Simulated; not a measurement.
## Molecular dynamics of CH$_{8}$AlBSi

Input file:

```yaml
crystal:
  periodic: [false, false, false]
  atoms:
    - { symbol: Al, position_ang: [-1.676468, 1.085141, 0.781772] }
    - { symbol: C, position_ang: [-1.122709, -0.525079, -0.103167] }
    - { symbol: B, position_ang: [0.323136, -0.807026, 0.300986] }
    - { symbol: Si, position_ang: [1.902278, -0.16372, -0.684313] }
    - { symbol: H, position_ang: [-0.993538, 2.353744, 0.467353] }
    - { symbol: H, position_ang: [-2.79516, 1.027643, 1.740661] }
    - { symbol: H, position_ang: [-1.248728, -0.342477, -1.163746] }
    - { symbol: H, position_ang: [-1.806787, -1.305994, 0.201518] }
    - { symbol: H, position_ang: [0.506856, -1.378346, 1.297941] }
    - { symbol: H, position_ang: [2.692557, 0.697129, 0.13118] }
    - { symbol: H, position_ang: [2.729815, -1.256082, -1.072958] }
    - { symbol: H, position_ang: [1.565849, 0.559968, -1.863426] }
basis:
  gaussian: { orbitals: STO-3G }
hamiltonian:
  xc: hf
md:
  timestep: 0.5
  n_steps: 600
  ensemble: nvt_langevin
  temperature: 300.0
  initial_velocities: maxwell_boltzmann
  seed: 918914
  friction: 0.001
scf:
  lower_state_search: "off"
```

Launched with:

```bash
$ dft run input.yaml --threads 1 --pin off --max-ram 2048MiB --backend cpu --events-out ev --progress --plain --runs-dir out
```

It starts from a relaxed structure.

Output, in part (step lines, the closing report, with atoms numbered from 0):

```
md step     0: t =     0.00 fs  T =   275.0 K  F+E_penalty+E_count = -16083.62549238 eV  E_kin = 0.426558 eV  (21 SCF iters)
md step     1: t =     0.50 fs  T =   268.4 K  F+E_penalty+E_count = -16083.61540515 eV  E_kin = 0.416363 eV  (19 SCF iters)
md step     2: t =     1.00 fs  T =   248.4 K  F+E_penalty+E_count = -16083.58800615 eV  E_kin = 0.385279 eV  (19 SCF iters)
md step     3: t =     1.50 fs  T =   222.8 K  F+E_penalty+E_count = -16083.55081924 eV  E_kin = 0.345658 eV  (19 SCF iters)
md step     4: t =     2.00 fs  T =   197.6 K  F+E_penalty+E_count = -16083.51314440 eV  E_kin = 0.306531 eV  (19 SCF iters)
md step     5: t =     2.50 fs  T =   181.6 K  F+E_penalty+E_count = -16083.48362953 eV  E_kin = 0.281630 eV  (19 SCF iters)
md step     6: t =     3.00 fs  T =   169.7 K  F+E_penalty+E_count = -16083.46660542 eV  E_kin = 0.263191 eV  (19 SCF iters)
md step     7: t =     3.50 fs  T =   167.6 K  F+E_penalty+E_count = -16083.46182516 eV  E_kin = 0.260027 eV  (19 SCF iters)
[... lines left out ...]
md step   597: t =   298.50 fs  T =   173.3 K  F+E_penalty+E_count = -16083.27916701 eV  E_kin = 0.268861 eV  (19 SCF iters)
md step   598: t =   299.00 fs  T =   166.6 K  F+E_penalty+E_count = -16083.26920279 eV  E_kin = 0.258404 eV  (19 SCF iters)
md step   599: t =   299.50 fs  T =   162.8 K  F+E_penalty+E_count = -16083.26186580 eV  E_kin = 0.252584 eV  (19 SCF iters)
md step   600: t =   300.00 fs  T =   158.8 K  F+E_penalty+E_count = -16083.26075205 eV  E_kin = 0.246327 eV  (18 SCF iters)
Total energy: -16083.26075205 eV, -591.0489310123 hartree
Atom 0 at    -1.514696     1.239927     0.964871 Å, force    -0.922772     1.017834    -0.257451 eV/Å
Atom 1 at    -1.256252     0.194748    -0.540777 Å, force     0.776771    -2.564917     0.010103 eV/Å
Atom 2 at    -0.207453    -0.902036    -0.133914 Å, force    -0.795792     0.739978    -1.402671 eV/Å
Atom 3 at     1.726964    -0.831767    -0.455277 Å, force    -0.377620     0.580857    -0.336932 eV/Å
Atom 4 at    -0.754833     1.072272     2.152917 Å, force     0.889470    -0.160379     1.317821 eV/Å
Atom 5 at    -2.617320     2.184332     0.868913 Å, force    -0.363253     0.487422     0.166562 eV/Å
Atom 6 at    -0.952054     0.733566    -1.401773 Å, force     0.320844     0.890352    -0.573522 eV/Å
Atom 7 at    -2.253907    -0.187678    -0.747086 Å, force     0.315289    -0.269936     0.011581 eV/Å
Atom 8 at    -0.565581    -1.888120     0.326914 Å, force    -0.423003    -0.334549     0.573991 eV/Å
Atom 9 at     2.369343    -1.121520     0.760464 Å, force     0.514722     0.540556     0.584164 eV/Å
Atom 10 at     2.103461    -1.952214    -1.229122 Å, force     0.004397    -0.017561    -0.650783 eV/Å
Atom 11 at     2.149765     0.415152    -1.082148 Å, force     0.060945    -0.909659     0.557135 eV/Å
Dipole moment:    -0.131043     0.226675     0.078696 e Å
```

The steps, from the saved trajectory:

```
time (fs)  T (K)  potential energy less start (eV)
      0.0    275                             0.000
     10.0    130                             0.213
     20.0    116                             0.244
     30.0    175                             0.153
     40.0    155                             0.175
     50.0    148                             0.188
     60.0    129                             0.229
     70.0    173                             0.187
     80.0    176                             0.176
     90.0    163                             0.207
    100.0    112                             0.287
    110.0    152                             0.217
    120.0    154                             0.210
    130.0    186                             0.149
    140.0    148                             0.221
    150.0    138                             0.229
    160.0    210                             0.137
    170.0    152                             0.233
    180.0    125                             0.286
    190.0    177                             0.202
    200.0    188                             0.205
    210.0    167                             0.238
    220.0    188                             0.230
    230.0    169                             0.269
    240.0    192                             0.240
    250.0    160                             0.286
    260.0    156                             0.329
    270.0    180                             0.284
    280.0    229                             0.218
    290.0    236                             0.235
    300.0    159                             0.365
```

All steps were run. The mean temperature of the second half is 42 % below the set value. A run of 0.3 ps of so small a system gives no equilibrium averages. Limits of this set-up: minimal basis.

The same pairs are bonded in the first frame and the last. Pairs count as bonded within 1.25 times the sum of covalent radii (0.12 Å more for H–H).

Last frame:

```xyz
12
Properties=species:S:1:pos:R:3
Al -1.515 1.240 0.965
C -1.256 0.195 -0.541
B -0.207 -0.902 -0.134
Si 1.727 -0.832 -0.455
H -0.755 1.072 2.153
H -2.617 2.184 0.869
H -0.952 0.734 -1.402
H -2.254 -0.188 -0.747
H -0.566 -1.888 0.327
H 2.369 -1.121 0.760
H 2.103 -1.952 -1.229
H 2.150 0.415 -1.082
```

The run took 5.8 min on 1 thread of Intel(R) Xeon(R) CPU @ 2.60GHz (Ice Lake), on a shared host, peak memory 0.097 GiB.
